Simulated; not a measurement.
Cost and result up the ladder for AlMe3 (C₃H₉Al) (13 atoms). Charge 0, multiplicity 1. Geometry: PBE-D4/def2-SVP.

```xyz
13

Al    0.003    0.000   -0.009
C    -1.164    1.559   -0.329
H    -0.660    2.536   -0.174
H    -2.051    1.531    0.343
H    -1.572    1.550   -1.363
C    -0.688   -1.825   -0.300
H    -0.680   -2.404    0.651
H    -0.038   -2.393   -1.001
H    -1.723   -1.857   -0.699
C     1.854    0.266    0.619
H     2.430   -0.675    0.738
H     1.866    0.790    1.601
H     2.422    0.922   -0.077
```

The program on 4 threads of Arm Neoverse V1 on a shared host. Times are rough, and most runs start from the orbitals of an earlier one. ωB97M-V/def2-TZVP serves as the yardstick here, not as an exact answer. Differences are given only for rows in sets of like size (and for xTB, whose basis is part of the method), since another set adds its own error. Binding counts from free atoms at the same level (Al doublet, C triplet, H doublet; other spins of the atoms weren't run), without zero-point energy or a counterpoise term.

HSE06 is defined as in plane-wave codes, on full-range PBE exchange. Correlated methods freeze 8 core orbitals.

Correlated methods converge slowly with the basis.

| level | functions | wall time |
| --- | --- | --- |
| HF/STO-3G | 33 | 0.1 s |
| PBE-D4/def2-SVP | 105 | 0.85 s |
| PBE0-D4/def2-SVP | 105 | 0.9 s |
| MP2/def2-TZVP | 184 | 1.4 s |
| PBE-D4/def2-TZVP | 184 | 1.5 s |
| PBE0-D4/def2-TZVP | 184 | 1.9 s |
| PBE-D4/def2-TZVPD | 235 | 2 s |
| HSE06-D4/def2-TZVP | 184 | 2.1 s |
| PBE0-D4/def2-TZVPD | 235 | 2.4 s |
| r2SCANh-D4/def2-TZVP | 184 | 3.4 s |
| r2SCAN-D4/def2-TZVPD | 235 | 4.1 s |
| ωB97X-V/def2-TZVP | 184 | 6 s |
| ωB97M-V/def2-TZVP | 184 | 6.5 s |
| CCSD(T)/def2-TZVPP | 261 | 7.2 min |

**Question.** Estimate what each level gives for the binding energy per atom (eV).

**Answer.** 
```csv
level,binding energy per atom (eV),difference from ωB97M-V/def2-TZVP (eV)
HF/STO-3G,3.92,–
PBE-D4/def2-SVP,3.80,–
PBE0-D4/def2-SVP,3.78,–
MP2/def2-TZVP,3.64,-0.12
PBE-D4/def2-TZVP,3.79,0.03
PBE0-D4/def2-TZVP,3.76,0.00
PBE-D4/def2-TZVPD,3.79,0.03
HSE06-D4/def2-TZVP,3.76,0.00
PBE0-D4/def2-TZVPD,3.76,0.00
r2SCANh-D4/def2-TZVP,3.75,-0.01
r2SCAN-D4/def2-TZVPD,3.77,0.00
ωB97X-V/def2-TZVP,3.76,0.00
ωB97M-V/def2-TZVP,3.76,0.00
CCSD(T)/def2-TZVPP,3.68,-0.08
```
